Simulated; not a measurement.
Isoelectronic series with 49 electrons, each ion in its NIST ground configuration. Method: scalar-relativistic Kohn-Sham, r2SCAN, spin-polarised, spherical densities, finite nucleus; open shells are filled with parallel spins first (spin-orbit coupling, left out, can overturn this in heavy ions); meta-GGA in the generalised Kohn-Sham scheme; Fermi nuclear charge, rms radius of each element as measured or else 0.836 A^(1/3) + 0.57 fm; computed with a radial shooting solver on a logarithmic mesh with Libxc functionals. Total energies (hartree) and orbital eigenvalues (hartree):

| ion | configuration | E (hartree) | 4d down | 4d up | 4p down | 4p up |
|---|---|---|---|---|---|---|
| In | [Kr] 4d10 5s2 5p1 | -5882.30942 | -0.70397 | -0.70609 | -2.95508 | -2.95554 |
| Xe5+ | [Kr] 4d10 5s2 5p1 | -7442.06212 | -4.44734 | -4.45499 | -7.55173 | -7.55677 |
| Pr10+ | [Kr] 4d10 5s2 5p1 | -9212.1647 | -10.10393 | -10.11552 | -14.12701 | -14.13582 |
| Gd15+ | [Kr] 4d10 4f3 | -11200.9205 | -16.29959 | -16.47294 | -21.25623 | -21.42750 |
| Tm20+ | [Kr] 4d10 4f3 | -13416.9959 | -25.03633 | -25.23949 | -31.07837 | -31.27964 |
| W25+ | [Kr] 4d10 4f3 | -15867.7980 | -35.43096 | -35.66099 | -42.67036 | -42.89716 |
| Au30+ | [Kr] 4d10 4f3 | -18564.4094 | -47.46642 | -47.72195 | -56.03585 | -56.28624 |
| Po35+ | [Kr] 4d10 4f3 | -21519.9100 | -61.13951 | -61.41987 | -71.19658 | -71.46979 |
| Ac40+ | [Kr] 4d10 4f3 | -24750.2893 | -76.45384 | -76.75869 | -88.18463 | -88.48050 |
| Pu45+ | [Kr] 4d10 4f3 | -28274.2079 | -93.41724 | -93.74646 | -107.0398 | -107.3586 |
| Es50+ | [Kr] 4d10 4f3 | -32117.4945 | -112.0400 | -112.3936 | -127.8082 | -128.1502 |

Time and hardware: 11 timed runs behind this took 0.12 to 0.16 s of wall time each (median 0.13 s), on one thread (processor not recorded).
